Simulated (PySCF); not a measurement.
Electrostatic solvation of a mixed set.

Computed with PySCF at CAM-B3LYP/def2-SVPD, non-relativistic, each on one gas-phase PBE0-D3(BJ)/def2-SVP geometry that isn't relaxed in the solvent. The solvent is an IEF-PCM continuum (cavity from Bondi-type radii × 1.2). Specific hydrogen bonds and non-electrostatic terms are outside this model.

Question: Order them by E(solvent) − E(gas) in acetonitrile (ε = 35.69), most negative first (kcal/mol).
A. `[CH3:1][CH:2]([CH3:3])[SiH2:4][O:5][SiH3:6]` with C1–C2–Si4–O5 57°
B. `[CH3:1][CH2:2][O:3][C:4]1=[CH:5][O:6][BH2-:7][O+:8]=[CH:9]1` with C1–C2–O3–C4 178°, C2–O3–C4–C5 164°, C4–C5–O6–B7 -14°, C5–O6–B7–O8 43°, O6–B7–O8–C9 -45°, O3–C4–C9–O8 -178°
C. `[N:1]#[C:2][CH2:3][C:4](=[S:5])[O:6][CH2:7][F:8]` with C2–C3–C4–S5 -149°, C3–C4–O6–C7 177°, C4–O6–C7–F8 -81°

Answer: C (-9.7), B (-7.9), A (-0.9).

```
               SMILES  charge  ΔE (kcal/mol)  polarisation term (kcal/mol)  HOMO shift (eV)  dipole gas (D)  dipole solvent (D)  atoms  lowest singlet, gas (eV)  lowest singlet, solvent (eV)
         N#CCC(=S)OCF       0           -9.7                         -11.6            +0.19            1.64                1.87     12                      3.29                          3.37
CCOC1=CO[BH2-][O+]=C1       0           -7.9                          -9.6            +0.07            5.43                6.77     18                      3.53                          3.62
   CC(C)[SiH2]O[SiH3]       0           -0.9                          -1.0            +0.16            0.96                1.26     18                      7.09                          7.04
```

The polarisation term is half the interaction of the solute with the induced surface charges. Singlets are vertical TDDFT energies (frozen core, non-equilibrium response), the lowest in each medium.

Cost: 6 timed runs behind this (TDDFT CAM-B3LYP/def2-SVPD; inputs of 12 to 18 atoms) took 60 s to 8.6 min of wall time each (median 2.2 min), on one thread of AMD EPYC or Intel Xeon at 2.5 GHz (where recorded). Some hosts were shared, so the times are rough.
